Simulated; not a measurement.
Breaking the In1–H2 bond in H5InSi (SMILES [SiH3][InH2]) (multiplicity 1 held, fragments rigid). Energies count from the point at 1.738 Å.
Geometry at that point (charge 0, multiplicity 1):
```xyz
7

In    -0.327    -0.552     0.067
H      0.147    -1.704     1.278
H     -1.699    -0.945    -0.922
Si     0.984     1.666    -0.207
H      0.757     2.531     0.981
H      0.579     2.434    -1.410
H      2.444     1.407    -0.298
```

R- and RO- levels are restricted; in cc, def2 and unpolarised 6-31G sets they are followed outwards from rest. Active spaces are followed from a long bond inwards. Curves can end on different states.

Frozen-core correlation. Filled d and f shells under p-block atoms count as core.

Codes used: unnamed code (Gaussian orbitals). Values without a source in brackets are computed. In def2 rows elements past Kr take small-core potentials, without spin–orbit coupling.

R-PBE/def2-TZVPP gives 3.982 eV for the energy at R = 5.561 Å.

Task: Predict the shift from PBE, with its sign, for: R-r2SCAN/def2-TZVPP, R-B3LYP/def2-TZVPP, R-wB97X-V/def2-TZVPP, R-MP2/def2-TZVPP, R-CCSD(T)/def2-TZVPP, SC-NEVPT2 on CASSCF(2,2)/def2-TZVPP, FIC-MRCISD+Q on CASSCF(2,2)/def2-TZVPP.

Result: R-r2SCAN/def2-TZVPP 0.368; R-B3LYP/def2-TZVPP 0.411; R-wB97X-V/def2-TZVPP 1.783; R-MP2/def2-TZVPP 0.568; R-CCSD(T)/def2-TZVPP -1.465; SC-NEVPT2 on CASSCF(2,2)/def2-TZVPP -0.967; FIC-MRCISD+Q on CASSCF(2,2)/def2-TZVPP -0.828 eV. 4 of 7 lie above PBE; the widest gap is to R-wB97X-V/def2-TZVPP. At this long bond restricted CCSD(T) breaks down and falls below both multireference levels: its value is a failure of the method, not the bond's true energy.

Doubts at one or more of the structures used: a restricted determinant that unrestricted orbitals would lower (R-PBE/def2-TZVPP, R-r2SCAN/def2-TZVPP, R-B3LYP/def2-TZVPP, R-wB97X-V/def2-TZVPP, R-MP2/def2-TZVPP, R-CCSD(T)/def2-TZVPP); other coupled-cluster roots lie near (R-CCSD(T)/def2-TZVPP); T1 above 0.05 (R-CCSD(T)/def2-TZVPP).

The program is a quantum-chemistry and plane-wave code.
